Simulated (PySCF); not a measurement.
## ORD: `O=CO[C@H]1[C@@H](O)[C@@H]1F`, C4H5FO3

Geometry:
| atom | x (Å) | y (Å) | z (Å) |
| --- | --- | --- | --- |
| O1 | 2.638 | -0.033 | 1.131 |
| C2 | 2.308 | -0.107 | -0.012 |
| O3 | 1.065 | -0.132 | -0.482 |
| C4 | 0.011 | -0.064 | 0.458 |
| C5 | -1.233 | 0.681 | 0.032 |
| O6 | -1.296 | 1.340 | -1.175 |
| C7 | -1.239 | -0.823 | 0.100 |
| F8 | -1.915 | -1.435 | 1.105 |
| H9 | 2.996 | -0.168 | -0.870 |
| H10 | 0.344 | -0.030 | 1.488 |
| H11 | -1.778 | 1.223 | 0.794 |
| H12 | -0.645 | 0.964 | -1.780 |
| H13 | -1.261 | -1.414 | -0.807 |

The calculation used TDDFT BHandHLYP/def2-SVPD circular dichroism and optical rotation, one conformer, gas phase (PySCF 2.14.0). Geometry: GFN2-xTB.

The molecule is flexible and this is one conformer; a measurement averages over conformers. States above about 9.4 eV (minus the energy of the highest occupied orbital) lie near or above the ionisation threshold and depend on the basis.

Stereocentres: C4 S, C5 R, C7 S.

(1) Give the optical rotatory dispersion at 633, 589.3, 546, 436, 405, 365, 355 nm.

(2) And for the mirror image at 589.3 nm?

(3) What is the molar rotation [Φ] = [α]·M/100 of the geometry above at 589.3 nm?

## Answers

(1) [α] in deg dm⁻¹ (g/mL)⁻¹:
| λ (nm) | origin-invariant length gauge | modified velocity gauge | length gauge (centre of mass) | isotropic polarisability (au) |
| --- | --- | --- | --- | --- |
| 633 | +41.9 | +48.5 | +41.6 | 57.4 |
| 589.3 | +49.1 | +56.9 | +48.8 | 57.5 |
| 546 | +58.5 | +67.6 | +58.1 | 57.7 |
| 436 | +100.2 | +115.1 | +99.6 | 58.5 |
| 405 | +121.0 | +138.6 | +120.2 | 58.9 |
| 365 | +159.9 | +182.3 | +159.1 | 59.5 |
| 355 | +172.8 | +196.8 | +172.0 | 59.7 |

(2) -49.1 deg dm⁻¹ (g/mL)⁻¹ (origin-invariant length gauge): the same size and the opposite sign.

(3) With M = 120.08 g/mol, +59.0 deg cm² dmol⁻¹ (origin-invariant length gauge).

The first excitation lies at 6.19 eV (200 nm) with R = +1.2 × 10⁻⁴⁰ esu² cm² (velocity form).

The PySCF run behind this (13 atoms in its input) took 35 s (wall time) on one thread of AMD EPYC 9R45, with a peak memory of 0.86 GiB. The host was shared with other jobs, which can slow a run.
